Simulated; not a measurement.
Mulliken charges of CH4AlBClNO (`ClB1[NH][AlH][CH2]O1`) from B3LYP/def2-TZVPP (PBE0-D4/def2-TZVP geometry).

```json
{"atom": "Cl1", "x (Å)": "0.732", "y (Å)": "0.013", "z (Å)": "2.990", "charge (e)": "-0.210"}
{"atom": "B2", "x (Å)": "0.320", "y (Å)": "-0.013", "z (Å)": "1.266", "charge (e)": "0.298"}
{"atom": "N3", "x (Å)": "0.530", "y (Å)": "-1.155", "z (Å)": "0.447", "charge (e)": "-0.292"}
{"atom": "Al4", "x (Å)": "-0.023", "y (Å)": "-0.736", "z (Å)": "-1.201", "charge (e)": "0.409"}
{"atom": "C5", "x (Å)": "-0.547", "y (Å)": "1.090", "z (Å)": "-0.666", "charge (e)": "-0.151"}
{"atom": "O6", "x (Å)": "-0.216", "y (Å)": "1.121", "z (Å)": "0.737", "charge (e)": "-0.271"}
{"atom": "H7", "x (Å)": "0.927", "y (Å)": "-1.981", "z (Å)": "0.862", "charge (e)": "0.135"}
{"atom": "H8", "x (Å)": "-0.024", "y (Å)": "-1.623", "z (Å)": "-2.506", "charge (e)": "-0.108"}
{"atom": "H9", "x (Å)": "-1.611", "y (Å)": "1.329", "z (Å)": "-0.767", "charge (e)": "0.095"}
{"atom": "H10", "x (Å)": "-0.005", "y (Å)": "1.904", "z (Å)": "-1.159", "charge (e)": "0.095"}
```

Task: By hand: the dipole of these point charges (1 e Å = 4.8032 D).

Result: Σ q r = (-0.107, -0.224, -0.767) e Å, of length 0.806 e Å = 3.87 D.

Task: How does the dipole of the full density compare? (An estimate is asked.)

Result: Computed: (-0.060, -0.293, -0.677) e Å, 3.55 D; the point charges give 1.09 times that, at 8° from its direction.

Point charges leave out the atoms' own dipoles, such as those of lone pairs, and Mulliken's split depends on the basis, so the close match here is no proof of good charges.

B3LYP here is the variant with VWN-RPA as its local correlation; programs differ in this.

Wall-clock times of runs on this molecule (10 atoms): PBE0-D4/def2-TZVPP single point, 3.3 s; PBE0-D4/def2-TZVP relaxation, 31 s; PBE0-D4/def2-TZVP vibrational analysis, 2.7 min. They ran on 4 threads of Arm Neoverse V2. The hosts were shared, so the times are rough. The program was a development build.
